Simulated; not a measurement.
A nudged elastic band was laid between two geometries of CH6BO2 (10 atoms, charge 1, multiplicity 1).

The calculation used an electronic-structure code, RKS PBE-D4/def2-SVP.

- movable images: 7
- climbing image: yes
- spring: 5.0 eV/Å²
- optimiser: quadratic models (default)
- start path: through a guess of the saddle point
- force threshold: 0.05 eV/Å
- iteration limit: 60
- end points: relaxed

Image 0:

```xyz
10
Properties=species:S:1:pos:R:3
C -0.336 0.134 -1.192
B -0.006 -0.297 0.254
O -0.074 -1.412 0.969
O 0.565 0.771 1.162
H 0.592 0.389 -1.750
H -0.990 1.032 -1.224
H -0.846 -0.672 -1.752
H -0.423 -2.214 0.535
H 0.802 0.565 2.097
H 0.715 1.705 0.901
```

Image 8:

```xyz
10
Properties=species:S:1:pos:R:3
C -0.339 0.232 -1.269
B -0.059 -0.377 0.121
O -0.183 -1.629 0.519
O 0.459 0.631 1.159
H 0.604 0.274 -1.859
H -0.767 1.255 -1.252
H -1.033 -0.428 -1.827
H 0.036 -1.986 1.399
H 0.717 0.449 2.091
H 0.565 1.579 0.918
```

Question: Which bonds break or form, and what moves?

Answer: No bond is made or broken. The dihedral O4–B2–O3–H8 goes from -180 to -1°.

Question: Give the energies along the band, and the barrier.

Answer: The forces met the threshold. The highest image is number 5 of 0 to 8, 10.3 kcal/mol above the first end and 3.4 kcal/mol above the last; the last end lies 6.8 kcal/mol above the first. A vibrational analysis at the climbing image gives one clearly imaginary mode, 569i cm⁻¹: a first-order saddle point. Limits of this set-up: the dipole of an ion depends on the origin.

```
image  path coordinate (Å)  energy (kcal/mol)  dihedral O4–B2–O3–H8 (°)
    0                 0.00                0.0                      -180
    1                 0.46                0.0                       180
    2                 0.92                0.1                      -180
    3                 1.38                0.1                       180
    4                 1.84                4.1                      -152
    5                 2.30               10.3                       -78
    6                 2.78                7.1                       -11
    7                 3.26                6.8                        -1
    8                 3.75                6.8                        -1
```

Question: What is the geometry of the highest image?

Answer: 
```xyz
10
Properties=species:S:1:pos:R:3
C -0.329 0.226 -1.249
B -0.019 -0.327 0.157
O -0.138 -1.522 0.685
O 0.427 0.730 1.188
H 0.380 -0.225 -1.978
H -0.300 1.325 -1.373
H -1.334 -0.138 -1.554
H 0.368 -2.292 0.981
H 0.512 0.527 2.148
H 0.432 1.694 0.994
```

Question: What are the harmonic wavenumbers there?

Answer: 569i, 59, 275, 305, 316, 382, 400, 462, 604, 758, 836, 873, 988, 1271, 1360, 1377, 1522, 1578, 2978, 3052, 3095, 3568, 3679, 3861 cm⁻¹.

Time of the run: 3.6 min on 1 thread of Arm Neoverse V1, with other jobs on the host, peak memory 0.11 GiB.
